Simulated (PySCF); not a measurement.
The aim was a calculation of CaF (SMILES [F][Ca]), doublet, geometry from GFN2-xTB (such geometries of metal compounds can be far from the true shape) (the spin is typed, not shown lowest) with PBE/6-311G** (PySCF).

Here is a job for PySCF.
```python
from pyscf import gto, scf, dft

mol = gto.Mole()
mol.atom = '''
Ca   -0.00000000   -0.00000000   -1.08708812
F     0.00000000    0.00000000    2.41575140
'''
mol.basis = '6-311g**'
mol.spin = 1
mol.verbose = 4
mol.build()

mf = dft.UKS(mol)
mf.xc = 'pbe'
mf.kernel()
```

The log (banner, timings and long lists left out):

```
PySCF version 2.14.0

[INPUT] verbose = 4
[INPUT] num. atoms = 2
[INPUT] num. electrons = 29
[INPUT] charge = 0
[INPUT] spin (= nelec alpha-beta = 2S) = 1
[INPUT] symmetry False subgroup None
[INPUT] Mole.unit = angstrom
[INPUT] Symbol           X                Y                Z      unit          X                Y                Z       unit  Magmom
[INPUT]  1 Ca     0.000000000000   0.000000000000  -1.087088120000 AA    0.000000000000   0.000000000000  -2.054298820068 Bohr   0.0
[INPUT]  2 F      0.000000000000   0.000000000000   2.415751400000 AA    0.000000000000   0.000000000000   4.565108531035 Bohr   0.0

nuclear repulsion = 27.1927667316029
number of shells = 25
number of NR pGTOs = 98
number of NR cGTOs = 57
basis = 6-311g**
ecp = {}

******** <class 'pyscf.dft.uks.UKS'> ********
method = UKS
initial guess = minao
damping factor = 0
level_shift factor = 0
DIIS = <class 'pyscf.scf.diis.CDIIS'>
diis_start_cycle = 1
diis_space = 8
diis_damp = 0
SCF conv_tol = 1e-09
SCF conv_tol_grad = None
SCF max_cycles = 50
direct_scf = True
direct_scf_tol = 1e-13
number electrons alpha = 15  beta = 14
XC library pyscf.dft.libxc version 7.1.2
    S. Lehtola, C. Steigemann, M. J. T. Oliveira, and M. A. L. Marques,  SoftwareX 7, 1–5 (2018)
XC functionals = pbe
    J. P. Perdew, K. Burke, and M. Ernzerhof,  Phys. Rev. Lett. 77, 3865 (1996)
    J. P. Perdew, K. Burke, and M. Ernzerhof,  Phys. Rev. Lett. 78, 1396 (1997)
    J. P. Perdew, K. Burke, and M. Ernzerhof,  Phys. Rev. Lett. 77, 3865 (1996)
    J. P. Perdew, K. Burke, and M. Ernzerhof,  Phys. Rev. Lett. 78, 1396 (1997)
radial grids:
    Treutler-Ahlrichs [JCP 102, 346 (1995); DOI:10.1063/1.469408] (M4) radial grids

becke partition: Becke, JCP 88, 2547 (1988); DOI:10.1063/1.454033
pruning grids: <function nwchem_prune>
grids dens level: 3
symmetrized grids: False
atomic radii adjust function: <function treutler_atomic_radii_adjust>
small_rho_cutoff = 0
Set gradient conv threshold to 3.16228e-05
tot grids = 34688
init E= -776.854244616287

cycle= 1 E= -776.856198906943  delta_E= -0.00195  |g|= 0.706  |ddm|=    1
cycle= 2 E= -761.377826590235  delta_E= 15.5  |g|= 2.89  |ddm|= 2.74
cycle= 3 E= -776.995284322456  delta_E= -15.6  |g|= 0.258  |ddm|=  2.8
cycle= 4 E= -777.043489135086  delta_E= -0.0482  |g|= 0.194  |ddm|= 0.702

cycle= 5 E= -776.589635247243  delta_E= 0.454  |g|= 0.88  |ddm|=  1.3

cycle= 6 E= -777.056027500009  delta_E= -0.466  |g|= 0.0623  |ddm|= 1.16
cycle= 7 E= -777.057987726408  delta_E= -0.00196  |g|= 0.0227  |ddm|= 0.119
cycle= 8 E= -777.057136973919  delta_E= 0.000851  |g|= 0.0453  |ddm|= 0.117
cycle= 9 E= -777.058306192025  delta_E= -0.00117  |g|= 0.0114  |ddm|= 0.0533
cycle= 10 E= -777.058324631422  delta_E= -1.84e-05  |g|= 0.00909  |ddm|= 0.00568
cycle= 11 E= -777.058374445665  delta_E= -4.98e-05  |g|= 0.00145  |ddm|= 0.0119
cycle= 12 E= -777.058375728372  delta_E= -1.28e-06  |g|= 0.000376  |ddm|= 0.00302
cycle= 13 E= -777.058375821588  delta_E= -9.32e-08  |g|= 1.8e-05  |ddm|= 0.000684
cycle= 14 E= -777.058375821698  delta_E= -1.1e-10  |g|= 1.02e-05  |ddm|= 1.1e-05
Extra cycle  E= -777.058375812805  delta_E= 8.89e-09  |g|= 0.000124  |ddm|= 0.000209
converged SCF energy = -777.058375812805  <S^2> = 0.75848669  2S+1 = 2.0084688
```

**Question.** Why isn't this the intended calculation, and what should change?

**Answer.** Coordinates in bohr were typed where the program reads ångström. The run ends without an error, but with the wrong result: -777.05838 Eh against -777.18813 Eh for the correct input (81.4 kcal/mol). Signs: nuclear repulsion 27.19 Eh in place of 51.39 Eh; <S^2> 0.76 in place of 0.75. Mend: convert the coordinates to ångström or declare the unit.
```diff
 mol.atom = '''
-Ca   -0.00000000   -0.00000000   -1.08708812
-F     0.00000000    0.00000000    2.41575140
+    Ca   -0.00000000   -0.00000000   -0.57526226
+    F     0.00000000    0.00000000    1.27836059
 '''
```
